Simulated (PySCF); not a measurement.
From one molecule to another.

First species: C₂H₁₀AsBO.
SMILES: `COC[BH2-][AsH3+]`

Second species: C₄H₁₀AsF.
Atom-mapped SMILES: `[CH3:1][As:2]([CH3:3])[CH2:4][CH2:5][F:6]` (hydrogens: H7, H8, H9 on C1; H10, H11, H12 on C3; H13, H14 on C4; H15, H16 on C5)

Levels: wB97X-D/def2-SVPD for dipole moment, HOMO energy, LUMO energy, HOMO–LUMO gap, static isotropic polarisability and electronic spatial extent ⟨r²⟩ about the centre of nuclear charge; TDDFT wB97X-D/def2-SVPD for lowest singlet excitation; TDA wB97X-D/def2-SVPD for lowest triplet excitation (Tamm–Dancoff); ΔSCF wB97X-D/def2-SVPD for vertical ionisation energy; PBE0-D3(BJ)/def2-SVP for rotational constant A and rotational constant C. Geometries: PBE0-D3(BJ)/def2-SVP. Each structure is a single optimised conformer of the isolated species, non-relativistic unless stated; the electronic structure was computed with PySCF and density fitting.

The conformers computed, where there is a choice (atom-mapped SMILES and torsion angles):
- `[CH3:1][O:2][CH2:3][BH2-:4][AsH3+:5]`: C1–O2–C3–B4 178°, O2–C3–B4–As5 175°
- `[CH3:1][As:2]([CH3:3])[CH2:4][CH2:5][F:6]`: C1–As2–C4–C5 84°, As2–C4–C5–F6 -58°

Values for the first species:

```
Dipole moment                                                     : 4.71 D
HOMO energy                                                       : -8.81 eV
LUMO energy                                                       : 1.42 eV
HOMO–LUMO gap                                                     : 10.23 eV
Lowest singlet excitation                                         : 6.82 eV
Lowest triplet excitation (Tamm–Dancoff)                          : 6.78 eV
Static isotropic polarisability                                   : 82.2 au
Vertical ionisation energy                                        : 9.12 eV
Electronic spatial extent ⟨r²⟩ about the centre of nuclear charge : 1282 bohr²
Rotational constant A                                             : 14.929 GHz
Rotational constant C                                             : 0.855 GHz
```

Task: Estimate the same properties for the second species, and the change in each.

Result: 
```
                                                         property       first     second  second less first
                                                    dipole moment      4.71 D     1.98 D            -2.73 D
                                                      HOMO energy    -8.81 eV   -8.39 eV           +0.42 eV
                                                      LUMO energy     1.42 eV    2.33 eV           +0.91 eV
                                                    HOMO–LUMO gap    10.23 eV   10.72 eV           +0.49 eV
                                        lowest singlet excitation     6.82 eV    6.49 eV           -0.33 eV
                         lowest triplet excitation (Tamm–Dancoff)     6.78 eV    5.49 eV           -1.29 eV
                                  static isotropic polarisability     82.2 au    83.7 au            +1.5 au
                                       vertical ionisation energy     9.12 eV    8.66 eV           -0.46 eV
electronic spatial extent ⟨r²⟩ about the centre of nuclear charge  1282 bohr²  977 bohr²         -305 bohr²
                                            rotational constant A  14.929 GHz  4.026 GHz        -10.903 GHz
                                            rotational constant C   0.855 GHz  1.289 GHz         +0.434 GHz
```

On the first: The dipole equals about 15.7 × 10⁻³⁰ C·m (1 D = 3.33564 × 10⁻³⁰ C·m). The polarisability is 12.18 Å³ as a volume (1 au = 0.148185 Å³), or 1.21 au for each of the 68 electrons. The calculation is non-relativistic and has no spin–orbit coupling, an omission that weighs most on arsenic.

On the second: The ΔSCF ionisation energy exceeds −ε(HOMO) by 0.27 eV with wB97X-D. The polarisability is 12.40 Å³ as a volume (1 au = 0.148185 Å³), or 1.10 au for each of the 76 electrons. Relativistic effects, spin–orbit coupling among them, are left out although an element past zinc is present.

Wall time of the runs with 15 to 16 atoms in the input: PBE0-D3(BJ)/def2-SVP geometry optimisation (2 runs), 55 s to 1.7 min each; TDDFT wB97X-D/def2-SVPD (2 runs), 88 s to 1.8 min each. They ran on one thread of Arm Neoverse V1 (where recorded). Each time covers all that its run computed. Some hosts were shared with other jobs.
